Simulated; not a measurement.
Species: Np4+. Configuration: [Rn] 5f3.

All-electron calculation, scalar-relativistic Kohn-Sham, PBEsol, spin-polarised, spherical densities, finite nucleus; open shells are filled with parallel spins first (spin-orbit coupling, left out, can overturn this in heavy ions); Fermi nuclear charge, rms radius 5.7436 fm. Program: a radial shooting solver on a logarithmic mesh with Libxc functionals.

Energy parts (hartree):
part                       energy
total                 -28738.7666
kinetic                33901.2112
electron-nucleus      -72718.2752
Hartree                10551.1262
exchange-correlation    -472.8288

Orbitals (lengths in bohr, moments of r in powers of bohr; <r^-3> diverges for s and p1/2; r(max) is where P^2 peaks):
orbital,occ.,eigenvalue (hartree),r(max),<r^-3>,<r^2>
1s up,1,-4374.118,0.007975,-,0.0002542
1s down,1,-4374.118,0.007975,-,0.0002542
2s up,1,-822.5778,0.04753,-,0.003791
2s down,1,-822.5775,0.04753,-,0.003791
2p up,3,-681.6838,0.04071,49710,0.003406
2p down,3,-681.6835,0.04071,49710,0.003406
3s up,1,-209.5703,0.1346,-,0.02428
3s down,1,-209.5587,0.1346,-,0.02428
3p up,3,-170.5409,0.1376,12110,0.02612
3p down,3,-170.5288,0.1376,12110,0.02612
3d up,5,-137.0977,0.1125,1333,0.02177
3d down,5,-137.0882,0.1125,1333,0.02177
4s up,1,-54.85045,0.2995,-,0.1118
4s down,1,-54.84246,0.2995,-,0.1118
4p up,3,-42.09653,0.3205,3202,0.1308
4p down,3,-42.08962,0.3206,3202,0.1308
4d up,5,-29.41437,0.3235,322.1,0.1426
4d down,5,-29.40680,0.3235,322.0,0.1425
4f up,7,-16.04268,0.2803,72.30,0.1411
4f down,7,-16.03108,0.2803,72.30,0.1410
5s up,1,-13.41956,0.6207,-,0.4764
5s down,1,-13.38036,0.6202,-,0.4751
5p up,3,-9.44824,0.6900,768.8,0.6062
5p down,3,-9.39667,0.6892,773.0,0.6040
5d up,5,-5.30293,0.7785,63.49,0.8372
5d down,5,-5.23881,0.7769,63.95,0.8343
5f up,3,-1.55615,1.002,7.081,1.904
5f down,0,-1.48913,1.000,7.013,1.951
6s up,1,-3.22389,1.306,-,2.203
6s down,1,-3.15885,1.309,-,2.224
6p up,3,-2.21247,1.542,140.2,3.171
6p down,3,-2.16227,1.549,136.3,3.223

The highest occupied level is 5f up at -42.345 eV. Spin moment in Bohr magnetons: 3.

The run behind this took 0.39 s of wall time on one thread (processor not recorded).
